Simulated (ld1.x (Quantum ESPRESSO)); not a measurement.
**Logarithmic derivatives: samarium, PAW**

ld1.x (Quantum ESPRESSO) 7.5 input, shortened:

```
&input
   title='Sm', zed=62., rel=2, dft='PZ', iswitch=3,
   config='[Xe] 4f6 5d0 6s2 6p0', rel_dist='average'
 /
 &inputp
   pseudotype=3, lpaw=.true., tm=.true., lloc=-1, rcloc=2.70,
   nlcc=.true., new_core_ps=.true.,
   which_augfun='PSQ', rmatch_augfun_nc=.true.
 /
8
5S  1  0   2.00   0.00  1.80  2.00  0.0
6S  2  0   2.00   0.00  1.80  2.00  0.0
5P  2  1   6.00   0.00  2.20  2.75  0.0
6P  3  1   0.00   0.00  2.20  2.75  0.0
5D  3  2   0.00   0.00  3.45  3.80  0.0
5D  3  2   0.00   1.75  3.45  3.80  0.0
4F  4  3   6.00   0.00  0.70  0.80  0.0
4F  4  3   0.00   0.60  0.70  0.80  0.0
 &test
   configts(1)='4f6 5s2 5p6 5d0 6s2 6p0'
 /
```

Open shells are filled in proportion to 2j + 1 (rel_dist='average').

The phase is arctan(r·u′/u) with u = r·R(r), unwrapped; energies in Ry, scanned from -5 to 5 Ry. A pole is an energy at which the radial function vanishes at the test radius. The pseudo phase is shifted by a multiple of π to meet the all-electron one at the reference energy, and phase errors are pseudo minus all-electron; the curves can meet again beyond the range given. Levels narrower than the energy grid can be missing from the lists of poles.

| channel | radius (bohr) | reference energy (Ry) | poles, all-electron | poles, pseudo | unbroken range about the reference energy with phases within 0.05 rad | phase error 1 Ry above the reference energy (rad) |
| --- | --- | --- | --- | --- | --- | --- |
| p1/2 | 4.12 | -0.10 | -1.88, 1.07, 4.82 | -1.88, 0.93, 2.67 | below 1.1 | -0.031 |
| p3/2 | 4.12 | -0.09 | -1.62, 1.22 | -1.62, 0.94, 2.54 | below 0.8 | -0.062 |
| d3/2 | 4.12 | -0.14 | 0.08, 2.50 | 0.08, 2.48 | below 3.5 | -0.017 |
| d5/2 | 4.12 | -0.13 | 0.11, 2.55 | 0.11, 2.52 | below 3.5 | -0.015 |
| f5/2 | 4.12 | -0.22 | -0.20, 1.75, 4.62 | -0.20, 1.75, 4.70 | below 2.9 | +0.000 |
| f7/2 | 4.12 | -0.18 | -0.16, 1.75, 4.63 | -0.16, 1.76, 4.71 | below 2.9 | +0.000 |

The ghost test of this file was not conclusive.

Phases in the f5/2 channel:

```json
{"E (Ry)": "-5.00", "all-electron": "1.466", "pseudo": "1.466"}
{"E (Ry)": "-4.48", "all-electron": "1.460", "pseudo": "1.460"}
{"E (Ry)": "-3.96", "all-electron": "1.454", "pseudo": "1.454"}
{"E (Ry)": "-3.44", "all-electron": "1.446", "pseudo": "1.446"}
{"E (Ry)": "-2.92", "all-electron": "1.436", "pseudo": "1.436"}
{"E (Ry)": "-2.40", "all-electron": "1.424", "pseudo": "1.424"}
{"E (Ry)": "-1.88", "all-electron": "1.408", "pseudo": "1.408"}
{"E (Ry)": "-1.36", "all-electron": "1.385", "pseudo": "1.385"}
{"E (Ry)": "-0.84", "all-electron": "1.349", "pseudo": "1.349"}
{"E (Ry)": "-0.32", "all-electron": "1.258", "pseudo": "1.258"}
{"E (Ry)": "0.20", "all-electron": "-1.992", "pseudo": "-1.992"}
{"E (Ry)": "0.72", "all-electron": "-2.979", "pseudo": "-2.979"}
{"E (Ry)": "1.24", "all-electron": "-4.489", "pseudo": "-4.489"}
{"E (Ry)": "1.76", "all-electron": "-4.716", "pseudo": "-4.716"}
{"E (Ry)": "2.28", "all-electron": "-4.859", "pseudo": "-4.857"}
{"E (Ry)": "2.80", "all-electron": "-5.284", "pseudo": "-5.258"}
{"E (Ry)": "3.32", "all-electron": "-7.472", "pseudo": "-7.444"}
{"E (Ry)": "3.84", "all-electron": "-7.742", "pseudo": "-7.734"}
{"E (Ry)": "4.36", "all-electron": "-7.826", "pseudo": "-7.819"}
{"E (Ry)": "4.88", "all-electron": "-7.880", "pseudo": "-7.871"}
```

Run time: the run behind this needed 4.9 s (wall time) on one thread (processor not recorded).
